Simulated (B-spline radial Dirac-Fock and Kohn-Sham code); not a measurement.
## Compton profile of Fm⁴⁵⁺

System: Fm⁴⁵⁺, [Kr] 4d10 4f9.

The computed values come from a B-spline atomic structure program: the impulse approximation on configuration-average Dirac-Fock orbitals. pz is in atomic units of momentum; subshell profiles are per electron, for a selection of subshells; open shells are spread over both j values by their weights.

| pz | J total | J 3d3/2 | J 3d5/2 | J 4d3/2 | J 4f7/2 |
| --- | --- | --- | --- | --- | --- |
| 0 | 2.054 | 0.0217 | 0.0226 | 0.0481 | 0.0373 |
| 0.8 | 2.047 | 0.0217 | 0.0226 | 0.0481 | 0.0373 |
| 1 | 2.043 | 0.0217 | 0.0226 | 0.0481 | 0.0373 |
| 1.2 | 2.038 | 0.0217 | 0.0226 | 0.0481 | 0.0373 |
| 1.4 | 2.032 | 0.0217 | 0.0226 | 0.0481 | 0.0373 |
| 1.6 | 2.025 | 0.0217 | 0.0226 | 0.0481 | 0.0373 |
| 1.8 | 2.017 | 0.0217 | 0.0226 | 0.0481 | 0.0373 |
| 2 | 2.008 | 0.0217 | 0.0226 | 0.0481 | 0.0373 |
| 2.5 | 1.981 | 0.0217 | 0.0226 | 0.0481 | 0.0372 |
| 3 | 1.948 | 0.0217 | 0.0226 | 0.0479 | 0.0372 |
| 4 | 1.860 | 0.0217 | 0.0225 | 0.0472 | 0.0372 |
| 5 | 1.745 | 0.0217 | 0.0225 | 0.0453 | 0.0369 |
| 7 | 1.457 | 0.0215 | 0.0224 | 0.0371 | 0.0350 |
| 10 | 1.016 | 0.0208 | 0.0215 | 0.0190 | 0.0272 |
| 15 | 0.5578 | 0.0174 | 0.0175 | 0.00369 | 0.0116 |
| 20 | 0.3369 | 0.0122 | 0.0119 | 0.00235 | 0.00382 |
| 30 | 0.1433 | 0.00430 | 0.00386 | 0.00148 | 0.000380 |
| 40 | 0.07077 | 0.00130 | 0.00107 | 0.000510 | 4.56e-05 |
| 60 | 0.02376 | 0.000134 | 9.49e-05 | 5.39e-05 | 1.34e-06 |
| 100 | 0.005932 | 4.02e-06 | 2.12e-06 | 1.58e-06 | < 1e-6 |

J(0) = 2.054. The 4d5/2 subshell gives the largest part, 14 %.

Mean momentum ⟨p⟩ by subshell (a.u.): 1s1/2 132, 2s1/2 46.8, 2p1/2 60.3, 2p3/2 45.6, 3s1/2 22.9, 3p1/2 27.2, 3p3/2 22.9, 3d3/2 27.4, 3d5/2 26.2, 4s1/2 12.8, 4p1/2 14.4, 4p3/2 12.8, 4d3/2 14.5, 4d5/2 14.0, 4f5/2 15.7, 4f7/2 15.4.
